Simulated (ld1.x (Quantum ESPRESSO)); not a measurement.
**actinium: TM pseudisation with PBE, scalar-relativistic reference atom.**

```json
{
 "Element": "Ac (Z = 89)",
 "Generator": "ld1.x (Quantum ESPRESSO) 7.5",
 "Type": "norm-conserving Troullier–Martins (Kleinman–Bylander form)",
 "Functional": "PBE",
 "Relativity": "scalar-relativistic",
 "Frozen core": "[Xe] 4f14 5d10",
 "Valence charge": "11",
 "Reference configuration": "5f0 6s2 6p6 6d1 7s1.5 7p0 (charge +0.5)",
 "Partial waves": "6s (bound): rc 1.60 bohr; 6p (bound): rc 2.70 bohr; 5f (bound, empty): rc 0.45 bohr; 6d (bound): rc 3.85 bohr",
 "Local potential": "the d channel",
 "Core correction": "none"
}
```

Occupied shells without a wave of their own: 7s. They enter only through the test configuration that unscreens the potential.

Poles of the logarithmic derivatives, all-electron (AE) and pseudo (PS). s: poles at 0.4, 4.1 (AE) and -0.2, 1.4 (PS) Ry. p: poles at -1.6, 1.3 (AE) and -1.6, 1.1, 4.5 (PS) Ry. d: poles at -0.0, 2.8 (AE) and -0.0, 2.6 (PS) Ry. f: poles at -0.1, 1.8 (AE) and -2.1, -1.7, -1.3, -0.5, -0.4, -0.0, 0.1, 0.5, 0.6, 0.7, 0.8, 0.8, 0.9, 1.2, 1.2, 1.3, 1.4, 1.5, 1.8, 1.9, 2.0, 2.1, 2.2, 2.2, 2.5, 3.6, 3.7, 3.7, 3.8, 4.0 (PS) Ry. Test radius 4.18 bohr.

* Cutoffs needed: 40 Ry and 80 Ry (the cutoffs (Ry, on a coarse ladder) from which the occupation-weighted sum of valence levels, in a spherical-Bessel basis at the reference potential, stays within 10 and 1 mRy of its value at 400 Ry)
* Ghost test: no extra level below or beside the all-electron valence levels (s, p, f, d tested) (spherical-Bessel basis up to 400 Ry, 20 bohr box)
* Configuration tests: 1 of 7 tests not solved or not reliable; not counted: 5f1 6s2 6p6 6d0 7s1 7p0 (solver errors, printed error -5.5 eV)

Run time: the run behind this took 3.3 s of wall time on one thread (processor not recorded).
